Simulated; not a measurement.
Po49+, 35 electrons, occupied as [Ar] 3d10 4s2 4p5.

Calculated with a radial shooting solver on a logarithmic mesh with Libxc functionals: scalar-relativistic Kohn-Sham, PBEsol, spin-polarised, spherical densities, finite nucleus; open shells are filled with parallel spins first (spin-orbit coupling, left out, can overturn this in heavy ions); Fermi nuclear charge, rms radius 5.5628 fm.

Energy parts (eV):
total: -556428.60
kinetic: 639109.78
electron-nucleus: -1294823.83
Hartree: 107307.69
exchange-correlation: -8022.25

Orbitals (lengths in bohr, moments of r in powers of bohr; r(max) is where P^2 peaks):
orbital  occ.  eigenvalue (eV)    r(max)
1s up       1        -95747.11  0.009484
1s down     1        -95745.83  0.009484
2s up       1        -19375.53   0.05525
2s down     1        -19374.80   0.05525
2p up       3        -16914.56   0.04620
2p down     3        -16913.49   0.04620
3s up       1        -6534.692    0.1548
3s down     1        -6533.638    0.1548
3p up       3        -5829.035    0.1550
3p down     3        -5827.844    0.1550
3d up       5        -5153.825    0.1259
3d down     5        -5152.712    0.1259
4s up       1        -3096.658    0.3285
4s down     1        -3091.941    0.3285
4p up       3        -2833.200    0.3405
4p down     2        -2828.497    0.3405
4d up       0        -2565.660    0.3332
4d down     0        -2561.209    0.3331
5s up       0        -1799.036    0.5824
5s down     0        -1797.037    0.5827

The highest occupied level is 4p down at -2828.5 eV. The density falls to 0.001 e/bohr^3 at r = 0.88 bohr. For comparison, the ionisation energy in NIST's Atomic Spectra Database is 2803 eV (theoretical). In exact Kohn-Sham theory the highest level is minus the ionisation energy; the functional's error, spin-orbit coupling or QED terms that a run lacks, the filling of open shells and the uncertainty of a tabulated value can all part the two. The spin density at the nucleus is -25.40 e/bohr^3 (1s -26.50, 2s 6.52, 3s 3.05, 4s -8.47).

Timing: the calculation behind this took 0.19 s of wall time on one thread (processor not recorded).
